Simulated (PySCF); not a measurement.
## CH4OSZn2

CH4OSZn2 is a small molecule, neutral, singlet. The structure, one conformer, was relaxed in the gas phase by PBE0-D3(BJ)/def2-SVP. No frequency run checks that it is a minimum.

SMILES: [CH3][Zn][O][Zn][SH]

Coordinates in Å:
```
S1      3.744    0.137    2.355
Zn2     1.762   -0.372    1.626
O3      0.164   -0.812    1.062
Zn4    -0.786   -0.317   -0.340
C5     -1.871    0.184   -1.852
H6      3.311    0.297    3.627
H7     -2.942    0.100   -1.613
H8     -1.672    1.224   -2.154
H9     -1.666   -0.464   -2.719
```

Shieldings: GIAO PBE0/pcSseg-1. Shifts are against computed references at the same level: C TMS (σ 184.4 ppm), H TMS (σ 31.27 ppm). Core levels by delta-SCF with SCAN, pcX-2 on the ionised atom and pcseg-1 elsewhere, spin-free X2C (2p3/2 is the spin-free 2p value less a third of a first-order spin-orbit splitting); from the vacuum level, for chosen atoms.

Q: Give the NMR and core-level values of the distinct atoms.

A: 
```csv
atoms,bonded to,σ (ppm),δ (ppm),core level (eV)
S1,1 Zn + 1 H,841.1,-,2p3/2 168.91
Zn2,1 O + 1 S,1597.2,-,-
O3,2 Zn,329.6,-,1s 535.85
Zn4,1 C + 1 O,1584.0,-,-
C5,1 Zn + 3 H,204.8,-20.4,1s 289.98
H6,1 S,31.93,-0.67,-
H7 H8 H9,1 C,31.53,-0.26,-
```

Values are those of this one static structure, with the three H of a rotating XH3 group averaged; atoms that internal rotation interchanges would show their mean in an NMR spectrum.

Q: By CAM-B3LYP/def2-SVPD (TDDFT singlets, Tamm-Dancoff triplets, ionisation by delta-SCF), where does absorption start, and what does vertical ionisation take?

A: The lowest singlet lies at 5.00 eV (f 0.012), the strongest of the first 6 at 5.99 eV (f 0.074), the lowest triplet at 4.66 eV; vertical ionisation takes 9.52 eV.

The 3 runs behind this took 6.8 min in all, one thread each of Arm Neoverse N1 on a shared host, launched as `OMP_NUM_THREADS=1 python cluster_run.py task.json out`.
